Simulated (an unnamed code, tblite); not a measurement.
Removing and adding an electron: Ru3(CO)12 D3h (Ru₃C₁₂O₁₂). The state is a singlet with charge 0. Geometry: PBE-D4/def2-SVP. The unnamed code, gas phase; energy differences of separate SCF runs; the oxidised species was run as a doublet alone; the reduced species was run as a doublet alone.

```csv
atom,x (Å),y (Å),z (Å)
Ru1,0.145,1.368,-0.937
C2,-1.735,1.201,-1.392
O3,-2.835,1.233,-1.750
C4,-0.113,3.179,-0.420
O5,-0.264,4.290,-0.129
C6,0.607,1.487,-2.777
O7,0.886,1.586,-3.897
C8,2.018,1.463,-0.434
O9,3.141,1.650,-0.225
Ru10,0.274,-1.499,-0.668
C11,0.759,-1.918,-2.458
O12,1.055,-2.198,-3.542
C13,0.177,-3.198,0.179
O14,0.125,-4.244,0.674
C15,-1.609,-1.592,-1.129
O16,-2.699,-1.789,-1.466
C17,2.144,-1.329,-0.173
O18,3.277,-1.371,0.058
Ru19,-0.420,0.132,1.605
C20,-0.784,1.711,2.599
O21,-1.010,2.659,3.225
C22,1.467,0.260,2.042
O23,2.546,0.348,2.454
C24,-0.647,-1.262,2.878
O25,-0.791,-2.093,3.671
C26,-2.285,-0.002,1.085
O27,-3.430,-0.069,0.929
```

In the def2 sets Ru takes a core potential; there is no spin–orbit coupling. The xTB rows come from tblite. Single mean-field runs in def2-TZVP are fitted with def2-universal-jkfit. HOMO above LUMO, or a gap near zero within one spin, warns that the state may not be the lowest or that an electron is smeared out.

| level | −HOMO (eV) | vertical IE (eV) | −LUMO (eV) | vertical EA (eV) | HOMO–LUMO gap (eV) | IE − EA (eV) | remarks |
| --- | --- | --- | --- | --- | --- | --- | --- |
| GFN1-xTB | 12.94 | 14.90 | 10.29 | 8.36 | 2.65 | 6.54 | – |
| GFN2-xTB | 11.32 | 13.27 | 8.92 | 7.06 | 2.40 | 6.21 | – |
| PBE-D4/def2-TZVP | 6.43 | 8.33 | 3.55 | 1.74 | 2.88 | 6.59 | HOMO above zero (-1 doublet), gap within one spin near zero (+1 doublet) |
| BLYP-D4/def2-TZVP | 6.23 | 8.17 | 3.43 | 1.66 | 2.80 | 6.51 | HOMO above zero (-1 doublet), gap within one spin near zero (+1 doublet) |
| PBE0-D4/def2-TZVP | 7.22 | 8.45 | 2.81 | 1.69 | 4.40 | 6.76 | – |

Relaxing the oxidised species (PBE-D4/def2-SVP) changes its energy by -0.40 eV at PBE-D4/def2-TZVP, so the adiabatic ionisation energy to this nearest minimum is 7.93 eV. At PBE0-D4/def2-TZVP it is 7.84 eV.     A HOMO above zero means that the electron is unbound at that level or that self-interaction error raises the level; the energy of removing that electron tells which. Raw xTB energy differences between charge states are shifted by several eV; the methods need an empirical correction for them. Sets without diffuse functions give affinities that are too small.

Wall time of the runs with 27 atoms in the input: BLYP-D4/def2-TZVP single point in the unnamed code (3 runs), 11 to 21 s each on one NVIDIA H100 GPU, with 2 threads; PBE-D4/def2-TZVP single point in the unnamed code (4 runs), 12 to 24 s each on one NVIDIA H100 GPU, with 2 threads; PBE0-D4/def2-TZVP single point in the unnamed code (3 runs), 15 to 68 s each on one NVIDIA H100 GPU, with 2 threads. They ran on 2 threads of AMD EPYC 7R13, plus one NVIDIA H100 GPU. The times give a sense of scale, and aren't a controlled comparison. The hosts and some GPUs were shared, and the unnamed code was a development build.
